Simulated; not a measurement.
A set of 12 reactions (ligand exchange), with CCSD(T)/CBS values in kJ/mol:

| reaction | ΔE |
| --- | --- |
| `BC[SiH2]O` + `NC[TeH]` → `BNC[TeH]` + `C[SiH2]O` | -142.4 |
| `C[CH]([SiH3])[AlH][AlH2]` + `[OH][Ga]([OH])[F]` → `[OH][Ga]([F])[O][SiH3]` + `C[CH2][AlH][AlH2]` | -89.7 |
| `[SiH3][SiH]1BN1` + `OC(O)=[Se]` → `OC(=[Se])O[SiH3]` + `B1N[SiH2]1` | -80.7 |
| `BCSCF` + `CC(N)O` → `BNC(C)O` + `CSCF` | -149.9 |
| `C[S][Zn][Cl]` + H₂S → `C[S][Zn][SH]` + HCl | 38.1 |
| `O[Si]O[SiH3]` + `[OH][Sn][F]` → `[F][Sn][O][SiH3]` + `O[Si]O` | -15.3 |
| `[SiH3]/N=C1\C[SiH2]1` + `[OH][GaH][Br]` → `[SiH3][O][GaH][Br]` + `N=C1C[SiH2]1` | -64.6 |
| `O[SiH2][SiH2][ZnH]` + CH₃SH → `C[S][ZnH]` + `O[SiH2][SiH3]` | -57.7 |
| `[BH2][GeH]([CH3])[CH3]` + `C[NH][GeH3]` → `B[N](C)[GeH3]` + `[CH3][GeH2][CH3]` | -174.3 |
| `Cl[SiH2][GeH2][Cl]` + `NC[SiH3]` → `[SiH3]CN[SiH2]Cl` + `[Cl][GeH3]` | -55.4 |
| `C[SiH2]F` + `[CH3][AlH][OH]` → `[CH3][AlH][O][SiH2]C` + H–F | 21.1 |
| `NB(S)Cl` + NH₃ → `NB(N)Cl` + H₂S | -32.3 |

Gas-phase electronic energies from the program, PBE0-D4/def2-TZVP geometries. CCSD(T)/CBS adds triple-zeta CCSD(T) − MP2 to the extrapolated MP2 energy (def2 sets, frozen cores). This one scheme is used for every species. DFT in def2-TZVPP. def2 core potentials past Kr. For Br, Ga, Ge, Se, Sn, Te outer-core shells are correlated without core-valence functions, which leaves a few kJ/mol of doubt a bond. Scalar relativity is left out up to krypton. Each species was taken in one conformer, which may not be the lowest.

(1) Give the mean, mean absolute and largest difference (level minus CCSD(T)/CBS, kJ/mol) for: PBE-D4, PBE0-D4, ωB97X-V, ωB97M-V, PBE, r2SCAN, HF/def2-TZVPP, MP2/def2-TZVPP, SCS-MP2/def2-TZVPP, CCSD/def2-TZVPP, CCSD(T)/def2-TZVPP, HF/def2-QZVPP, MP2/def2-QZVPP, HF/CBS(def2). (Estimate.)

The largest T1 diagnostic in the set is 0.018, for `[OH][Sn][F]` (customary mark 0.02).

CCSD(T)/CBS is a level of theory with its own doubt, and the functionals carry their triple-zeta basis error, so these figures describe this set and don't rank the functionals.

Answers

(1) The calculation gave: 
```json
{"level": "PBE-D4", "mean": "6.8", "mean absolute": "8.9", "largest": "26.3"}
{"level": "PBE0-D4", "mean": "4.5", "mean absolute": "5.1", "largest": "20.2"}
{"level": "ωB97X-V", "mean": "1.1", "mean absolute": "2.0", "largest": "5.7"}
{"level": "ωB97M-V", "mean": "-0.1", "mean absolute": "2.1", "largest": "5.3"}
{"level": "PBE", "mean": "7.2", "mean absolute": "8.9", "largest": "28.1"}
{"level": "r2SCAN", "mean": "2.1", "mean absolute": "3.5", "largest": "11.9"}
{"level": "HF/def2-TZVPP", "mean": "-5.4", "mean absolute": "11.4", "largest": "-33.8"}
{"level": "MP2/def2-TZVPP", "mean": "-2.7", "mean absolute": "3.4", "largest": "-8.6"}
{"level": "SCS-MP2/def2-TZVPP", "mean": "-3.4", "mean absolute": "3.6", "largest": "-8.6"}
{"level": "CCSD/def2-TZVPP", "mean": "-1.3", "mean absolute": "2.1", "largest": "-6.2"}
{"level": "CCSD(T)/def2-TZVPP", "mean": "-0.8", "mean absolute": "1.7", "largest": "3.6"}
{"level": "HF/def2-QZVPP", "mean": "-5.9", "mean absolute": "12.2", "largest": "-35.6"}
{"level": "MP2/def2-QZVPP", "mean": "-2.4", "mean absolute": "3.2", "largest": "-7.8"}
{"level": "HF/CBS(def2)", "mean": "-6.0", "mean absolute": "12.3", "largest": "-35.8"}
```

Wall-clock times of runs on species here (2 to 15 atoms): PBE-D4/def2-TZVPP single point (47 runs), 0.2 to 16 s each on 2 to 4 threads; wB97X-V/def2-TZVPP single point (47 runs), 0.4 to 22 s each on 2 to 4 threads; wB97M-V/def2-TZVPP single point (47 runs), 0.55 to 27 s each on 2 to 4 threads; CCSD(T)/def2-QZVPP single point (12 runs), 0.75 s to 2.1 min each on 2 to 4 threads, plus one NVIDIA H100 GPU for 5 of the runs; PBE0-D4/def2-TZVP relaxation (47 runs), 0.6 s to 2.7 min each on 2 to 4 threads, plus one NVIDIA H100 GPU for one of the runs; PBE0-D4/def2-TZVP vibrational analysis (37 runs), 1.2 s to 4.2 min each on 2 to 4 threads, plus one NVIDIA H100 GPU for one of the runs. They ran on various AMD EPYC, Arm Neoverse and Intel Xeon processors (where recorded). Some hosts and some GPUs were shared, and the program was a development build.
